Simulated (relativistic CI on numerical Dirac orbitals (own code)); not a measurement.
## One change at a time: Bh LXX

Base calculation: Dirac-Coulomb-Breit CI, separate exchange-only KLI orbitals for each configuration, QED by a radiative potential, unscaled Slater integrals.

Configuration list (outside the closed core [Ar] 3d10): 4s2 4p6 4d2, 4s2 4p6 4d 4f, 4s2 4p5 4d3, 4s2 4p5 4d2 4f, 4s 4p6 4d3, 4s 4p6 4d2 4f, 4s2 4p6 4f 5s, 4s2 4p6 4d 5s, 4s2 4p6 4d 5p, 4s2 4p6 4f2, 4s2 4p5 4f3, 4s 4p6 4f3, 4s2 4p6 4f 5p, 4s2 4p5 4f2 5p, 4s 4p6 4f2 5p. Double excitations out of closed p, d and f shells are left out; levels of such configurations are missing from the list, as are those of other unlisted configurations, and high levels can miss mixing partners.

Variants: (1) only the first 3 configurations. Shifts of the energy above 4s2 4p6 4d2 3F_2, in eV, for the lowest level and the first level of each name with at least 55 % of one term (blank where a level changes its place among those of its configuration and J or its character, or is not in the variant):

```json
{"Level": "4s2 4p6 4d2 3F_2", "Base": "0.000", "Δ(1)": "0.000"}
{"Level": "4s2 4p6 4d2 3P_0", "Base": "15.981", "Δ(1)": "+0.219"}
{"Level": "4s2 4p6 4d2 3F_3", "Base": "126.443", "Δ(1)": "+0.010"}
{"Level": "4s2 4p6 4d2 3P_1", "Base": "135.990", "Δ(1)": "+0.378"}
{"Level": "4s2 4p6 4d2 1G_4", "Base": "136.049", "Δ(1)": "+0.253"}
{"Level": "4s2 4p6 4d2 3F_4", "Base": "258.287", "Δ(1)": "+0.134"}
{"Level": "4s2 4p6 4d2 1S_0", "Base": "280.248", "Δ(1)": "-0.222"}
{"Level": "4s2 4p6 4d 4f 3H°_4", "Base": "462.145", "Δ(1)": "-3.408"}
{"Level": "4s2 4p6 4d 4f 3H°_5", "Base": "514.704", "Δ(1)": "-3.354"}
{"Level": "4s2 4p5 4d3 3I°_7", "Base": "548.895", "Δ(1)": "-3.114"}
```

At this charge energies of transitions that change n are usually good to better than 1 %, and those within a shell (Δn = 0) to a few per cent.

Ionisation energy from the two ground configurations alone: base 5078.33 eV. The NIST ASD value (theoretical) is 5080 eV.

LS names give the leading component of a level, which can be under half, so a name can repeat, a term be missing and a line seem to break the LS rules.

Time and hardware: of two timed runs behind this, the shorter took 0.21 s of wall time and the longer 1.3 s, on one thread of Arm Neoverse V2. The hosts were shared with other jobs.
